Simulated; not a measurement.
Reactions of CH7InN2, SMILES `[CH3][In]([NH2])[NH2]`.

Isolated molecules relaxed with PBE0-D4/def2-TZVP; ΔE leaves out vibrations. CCSD(T)/CBS adds triple-zeta CCSD(T) − MP2 to the extrapolated MP2 energy (def2 sets, frozen cores). This one scheme is used for every species. DFT in def2-TZVPP. def2 core potentials past Kr. For Br, Hf, In, Mo, Se, Te outer-core shells are correlated without core-valence functions, which leaves a few kJ/mol of doubt a bond. Scalar relativity is left out up to krypton. Each species was taken in one conformer, which may not be the lowest.

```csv
reaction,B2PLYP (kJ/mol),PBE-D4 (kJ/mol)
`[CH3][In]([NH2])[NH2]` + `N=C(N)[SiH2]Cl` → `[NH2][In]([NH2])[Cl]` + `C[SiH2]C(=N)N`,-39,-37
`[CH3][In]([NH2])[NH2]` + `OB(O)[TeH]` → `[CH3][In]([NH2])[TeH]` + `NB(O)O`,-184,-174
`[CH3][In]([NH2])[NH2]` + `[Cl][Hf]([Cl])([Cl])[Cl]` → `[CH3][In]([NH2])[Cl]` + `[NH2][Hf]([Cl])([Cl])[Cl]`,-41,-40
`[CH3][In]([NH2])[NH2]` + `N[SiH](O)CBr` → `[CH3][In]([NH2])[Br]` + `NC[SiH](N)O`,-116,-114
`[CH3][In]([NH2])[NH2]` + `OB(O)[TeH]` → `[CH3][In]([NH2])[OH]` + `NB(O)[TeH]`,-7,-7
`[CH3][In]([NH2])[NH2]` + `[OH][Mo]([F])(=[S])([Cl])[Cl]` → `C[O][Mo]([F])(=[S])([Cl])[Cl]` + `[NH2][InH][NH2]`,42,41
`[CH3][In]([NH2])[NH2]` + `[NH2][AlH][SiH2][TeH]` → `[CH3][In]([NH2])[SiH2][TeH]` + `[NH2][AlH][NH2]`,-108,-99
`[CH3][In]([NH2])[NH2]` + `CCC(O)=S` → `[CH3][In]([CH3])[NH2]` + `NCC(O)=S`,35,29
`[CH3][In]([NH2])[NH2]` + `C[Se][SiH](O)F` → `CO[SiH](F)[Se]C` + `[NH2][InH][NH2]`,82,80
`[CH3][In]([NH2])[NH2]` + `CCNN` → `[NH2][In]([NH2])[NH2]` + `CCNC`,-110,-99
```

(1) Give the CCSD(T)/CBS values in the same order. (Best estimate.)

Largest T1 diagnostic: 0.024, for `C[O][Mo]([F])(=[S])([Cl])[Cl]`.

Answers

(1) The program gave: -37, -179, -36, -110, -6, 49, -105, 41, 87, -112 kJ/mol.

Wall times of runs on species here (5 to 13 atoms): PBE-D4/def2-TZVPP single point (29 runs), 1 to 7.5 s each on 2 to 8 threads, plus one NVIDIA H100 GPU for 3 of the runs; PBE0-D4/def2-TZVP vibrational analysis (20 runs), 34 s to 3.9 min each on 2 to 8 threads, plus one NVIDIA H100 GPU for 3 of the runs. They ran on various AMD EPYC, Arm Neoverse and Intel Xeon processors (where recorded). Some hosts and some GPUs were shared, and the program was a development build.
